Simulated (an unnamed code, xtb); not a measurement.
One start, two levels: Ge2H10Si2 (intended: SMILES [GeH3][SiH2][SiH2][GeH3]), torsions set: Ge1-Si2-Si3-Ge4 = 0 deg, H5-Ge1-Si2-Si3 = -60 deg, Si2-Si3-Ge4-H12 = 0 deg.

```xyz
14

Ge     1.4234    -0.3198    -1.4890
Si    -0.6851    -1.1467    -1.0235
Si    -1.4498    -0.1801     0.8364
Ge     0.1431     1.2987     1.6254
H      1.3439     1.2146    -1.6925
H      2.3699    -0.6408    -0.3044
H      1.9626    -0.9916    -2.7776
H     -0.6135    -2.6023    -0.8288
H     -1.5891    -0.8381    -2.1412
H     -1.7056    -1.2113     1.8527
H     -2.6937     0.5450     0.5392
H      1.3722     1.2770     0.6814
H     -0.4559     2.7274     1.6725
H      0.5778     0.8679     3.0493
```
Charge 0, spin multiplicity 1.

With GFN2-xTB in xtb 6.7.1 the first stationary point (saddle of order 2, 38i, 23i cm⁻¹; Cs, probably held by the symmetry of the start) lies 0.51 eV below the start; after following the imaginary mode down by a further 0.013 eV, the intended bonds are there; point group C2.

What does PBE0/def2-TZVP, restricted as run in the unnamed code give from the same start?

The same connectivity: the first stationary point (saddle of order 2, 93i, 44i cm⁻¹; Cs, probably held by the symmetry of the start) lies 0.305 eV below the start; after following the imaginary mode down by a further 0.086 eV, the intended bonds are there; point group C2.
Distances (Å): Ge1–Si2 2.383, Ge1–H5 1.538, Ge1–H6 1.538, Ge1–H7 1.538, Si2–Si3 2.340, Si2–H8 1.490, Si2–H9 1.490, Si3–Ge4 2.383, Si3–H10 1.490, Si3–H11 1.490, Ge4–H12 1.538, Ge4–H13 1.538, Ge4–H14 1.538; angles (°): Si2–Ge1–H5 110.4, Si2–Ge1–H6 110.4, Si2–Ge1–H7 110.9, H5–Ge1–H6 108.2, H5–Ge1–H7 108.4, H6–Ge1–H7 108.4, Ge1–Si2–Si3 111.3, Ge1–Si2–H8 108.9, Ge1–Si2–H9 109.1, Si3–Si2–H8 109.2, Si3–Si2–H9 110.2, H8–Si2–H9 108.0, Si2–Si3–Ge4 111.3, Si2–Si3–H10 110.2 (the first ones only). PBE0: Another start of this set ends 0.008 eV lower at this level (same bonds; that end against this one: another conformation, Ge–Si–Si–Ge torsions 180° against 61°; C2h). Bonds are judged by distance (1.2 times the sum of covalent radii, 1.32 for bridging hydrogen, 1.5 where pieces are held stiffly; atoms across a flat four-ring of two O, N, S or halogen bridges, and doubly bridged s-block atoms, are not joined).
